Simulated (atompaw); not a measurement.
## Varying the PAW (atompaw) potential for strontium (Sr)

Base potential:

atompaw 4.2.0.5 input, output lines left out:

```
Sr 38
LDA-PW scalarrelativistic loggrid 1500 logderivrange -5 5 251
5 5 4 0 0 0
5 1 0
4 2 0
0 0 0
c
c
c
v
v
c
c
v
v
c
v
2
3.00 2.90 2.20 2.70
n
n
y
2.05
n
custom polynom2 7 10 vanderbiltortho besselshape
3 0 ultrasoft
1.45
3.00
2.60
3.00
2.90
3.00
```

All-electron outer shells of the reference configuration (LDA (PW92), scalar-relativistic, ld1.x):

```csv
shell,level (eV),outermost node (bohr),outermost maximum (bohr)
3p,-255.74,0.19,0.43
3d,-128.23,–,0.38
4s,-40.92,0.59,1.19
4p,-22.86,0.61,1.32
5s,-3.64,1.65,3.62
4d,-1.40,0.65,2.14
5p,-1.32,1.96,4.89
```

Cutoffs, loose and tight: the cutoffs (Ry, on a coarse ladder) from which the occupation-weighted sum of valence levels, in a spherical-Bessel basis at the reference potential, stays within 10 and 1 mRy of its value at 400 Ry. They see the waves, projectors and local potential, not the compensation charge or the core. A dash means not determined.

```csv
change,outcome,"cutoff, loose","cutoff, tight",bound ghosts
base,generated,25 Ry,55 Ry,none
reference 4s2 4p6 4d0 5s1 5p0,generated,25 Ry,55 Ry,none
"augmentation besselshape compensation charge, radius 2.90 bohr; PAW radius 3.00 bohr; waves and projectors: custom rrkj gramschmidtortho",failed: atompaw: The overlap operator has at least one negative eigenvalue!,–,–,–
"local potential troulliermartins scheme with l = 3 at 0 Ry, radius 2.20 bohr",generated,25 Ry,55 Ry,none
"augmentation besselshape compensation charge, radius 2.60 bohr; PAW radius 3.00 bohr; waves and projectors: custom polynom2 7 10 vanderbiltortho",generated,25 Ry,55 Ry,none
wave 4d channel at 2.05 Ry: rc 3.00 bohr becomes 4d channel at -0.11 Ry: rc 3.00 bohr,failed: atompaw: The overlap operator has at least one negative eigenvalue!,–,–,–
"augmentation sinc compensation charge, radius 2.90 bohr; PAW radius 3.00 bohr; waves and projectors: custom polynom2 7 10 vanderbiltortho",generated,25 Ry,55 Ry,none
```

Task: What comes out with this change to the base: all radii scaled by about 1.08 (s 1.56, p 2.80, d 3.12 bohr); local potential ultrasoft scheme with l = 3 at 0 Ry, radius 2.38 bohr; augmentation besselshape compensation charge, radius 3.12 bohr; PAW radius 3.24 bohr; waves and projectors: custom polynom2 7 10 vanderbiltortho; core correction smooth core density matched at 2.92 bohr?

Result: outcome: generated; cutoff, loose: 21 Ry; cutoff, tight: 45 Ry; bound ghosts: none.

Time and hardware: 8 timed runs behind this (2 unconverged or failed) lasted 4.9 to 7.4 s of wall time each (median 6.9 s), on one thread (processor not recorded).
